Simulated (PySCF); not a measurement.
# Electron correlation in At³⁺ (astatine, charge +3)

[Xe] 4f14 5d10 6s2 6p2, high-spin 3P determinant. All numbers are calculated (PySCF 2.14, the spin-free X2C one-electron Hamiltonian (Gaussian nucleus), in x2c-TZVPPall). Frozen: [Kr] 4d10 4f14; 22 electrons correlated.

| level | correlation energy (mhartree) |
| --- | --- |
| CCSD | -493.59 |
| (T) | -6.91 |
| CCSD(T) | -500.50 |

Diagnostics: T1 = 0.0042, D1 = 0.0212, largest double amplitude 0.055.

Spin-orbit coupling is strong in this species (close to jj coupling), so the high-spin LS determinant is a model state, not a physical level.

Cost of the coupled-cluster step: of the order of 25 core-seconds, for 22 correlated electrons.

Iterations:

```
CC2 = 0
CCSD nocc = (np.int64(12), np.int64(10)), nmo = (53, 53)
frozen orbitals [[0, 1, 2, 3, 4, 5, 6, 7, 8, 9, 10, 11, 12, 13, 14, 15, 16, 17, 18, 19, 20, 21, 22, 23, 24, 25, 26, 27, 28, 29], [0, 1, 2, 3, 4, 5, 6, 7, 8, 9, 10, 11, 12, 13, 14, 15, 16, 17, 18, 19, 20, 21, 22, 23, 24, 25, 26, 27, 28, 29]]
max_cycle = 100
direct = 0
conv_tol = 1e-08
conv_tol_normt = 1e-06
diis_space = 8
diis_start_cycle = 0
Init t2, MP2 energy = -0.530956268985154
Init E_corr(UCCSD) = -0.530956268985718
cycle = 1  E_corr(UCCSD) = -0.483918640338975  dE = 0.0470376286  norm(t1,t2) = 0.0457952
cycle = 2  E_corr(UCCSD) = -0.494127393809177  dE = -0.0102087535  norm(t1,t2) = 0.00937183
cycle = 3  E_corr(UCCSD) = -0.49322197957316  dE = 0.000905414236  norm(t1,t2) = 0.00268516
cycle = 4  E_corr(UCCSD) = -0.493594544904358  dE = -0.000372565331  norm(t1,t2) = 0.000875332
cycle = 5  E_corr(UCCSD) = -0.49359217092836  dE = 2.373976e-06  norm(t1,t2) = 9.92177e-05
cycle = 6  E_corr(UCCSD) = -0.493586554339425  dE = 5.61658893e-06  norm(t1,t2) = 1.70715e-05
cycle = 7  E_corr(UCCSD) = -0.493587224647002  dE = -6.70307577e-07  norm(t1,t2) = 3.09136e-06
cycle = 8  E_corr(UCCSD) = -0.493587279328759  dE = -5.46817568e-08  norm(t1,t2) = 3.70859e-07
cycle = 9  E_corr(UCCSD) = -0.493587259826783  dE = 1.9501976e-08  norm(t1,t2) = 7.75359e-08
cycle = 10  E_corr(UCCSD) = -0.493587259471428  dE = 3.55355467e-10  norm(t1,t2) = 9.86462e-09
UCCSD converged
E(UCCSD) = -22865.66366179739  E_corr = -0.4935872594714275
UCCSD(T) correction = -0.00691079333268259
```

This basis was not built for core-valence correlation, so the inner-shell part is incomplete.

Spin-orbit coupling is strong in this species, so the high-spin LS determinant is a model state.
